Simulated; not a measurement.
Reactions of C5H8O2 (`COC(=O)C1CC1`).

Gas-phase electronic energies from the program, PBE0-D4/def2-TZVP geometries. CBS: MP2 limit from def2 TZ/QZ plus the TZ coupled-cluster correction, frozen cores. This one scheme is used for every species. Functionals use def2-TZVPP. B3LYP here is the variant with VWN-RPA as its local correlation; programs differ in this. No spin–orbit coupling; open shells (•) take unrestricted orbitals. Each species was taken in one conformer, which may not be the lowest.

```csv
reaction,CCSD(T)/CBS(def2) (kcal/mol)
`COC(=O)C1CC1` → `CC1(C)COC1=O`,-10.0
`COC(=O)C1CC1` + CH₃OH → `COC(=O)OC` + `C1CC1`,?
`COC(=O)C1CC1` → `O=C1CCCCO1`,-19.8
`COC(=O)C1CC1` + CH₄ → `CC(=O)C1CC1` + CH₃OH,?
`COC(=O)C1CC1` + H₂ → `C1CC1` + `COC=O`,-4.2
`COC(=O)C1CC1` → `C=CCOC(C)=O`,-5.8
`COC(=O)C1CC1` + H–F → `FC1CC1` + `COC=O`,21.5
`COC(=O)C1CC1` → `C=C(CC)C(=O)O`,-17.7
`COC(=O)C1CC1` → `CO[C]=O`• + `[CH]1CC1`•,109.2
`COC(=O)C1CC1` → `CC(=O)CC(C)=O`,?
```

**Question.** Fill in the missing values. (An estimate is asked.)

**Answer.** Computed: `COC(=O)C1CC1` + CH₃OH → `COC(=O)OC` + `C1CC1`: -2.2 kcal/mol; `COC(=O)C1CC1` + CH₄ → `CC(=O)C1CC1` + CH₃OH: +13.6 kcal/mol; `COC(=O)C1CC1` → `CC(=O)CC(C)=O`: -13.1 kcal/mol.

Largest T1 diagnostic: 0.020, for `CO[C]=O`•.

Wall times of runs on species here: PBE0-D4/def2-TZVP vibrational analysis (14 runs), 0.15 s to 4.7 min each. They ran on 2 to 4 threads of various AMD EPYC and Intel Xeon processors (where recorded), plus one NVIDIA H100 GPU for 3 of the runs. Some shared hosts and GPUs; development build.
